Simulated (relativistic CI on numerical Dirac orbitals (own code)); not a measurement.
# Es45+: q coefficients and field-shift factors

Computed by Dirac-Coulomb-Breit CI, orbitals from a KLI potential per configuration, derivatives by finite differences, unscaled Slater integrals, QED left out (own radial code, finite nucleus).

Configurations in the expansion (outside the closed core [Ar] 3d10 4p6 4d10): 4s2 4f8, 4s 4f9, 4f10. Levels of other configurations are missing.

With x = (α/α₀)² − 1 an excitation energy changes as ω = ω₀ + qx; K = 2q/ω₀ is the relative enhancement. Terms are leading LS components, so labels can repeat. The field-shift factor is F = δν/δ⟨r²⟩ for the transition from the lowest level.

Lowest level 4s2 4f8 5G_6.

```csv
Level,ω₀ (cm⁻¹),q (cm⁻¹),K,F (GHz/fm²)
4s2 4f8 3F_4,15126.7,-5072,-0.671,-0.265
4s2 4f8 3P_2,59356.3,8552,0.288,2.89
4s2 4f8 3P_0,113726.2,53740,0.945,10.4
4s2 4f8 7F_5,117379.8,152500,2.6,23.7
4s2 4f8 7F_6,127657.2,128900,2.02,21
4s2 4f8 7F_3,132949.0,151900,2.29,24
4s2 4f8 5D_1,158584.8,164100,2.07,26.4
4s2 4f8 5D_4,159265.6,131500,1.65,22.3
4s2 4f8 3M_10,163735.0,124600,1.52,22.2
4s2 4f8 3I_7,170504.8,128500,1.51,22.5
4s2 4f8 3K_8,186383.4,130400,1.4,23.4
4s2 4f8 3G_5,189920.6,137200,1.44,24.2
4s2 4f8 3L_9,194477.8,130600,1.34,23.9
```

At this charge energies of transitions that change n are usually good to better than 1 %, and those within a shell (Δn = 0) to a few per cent.
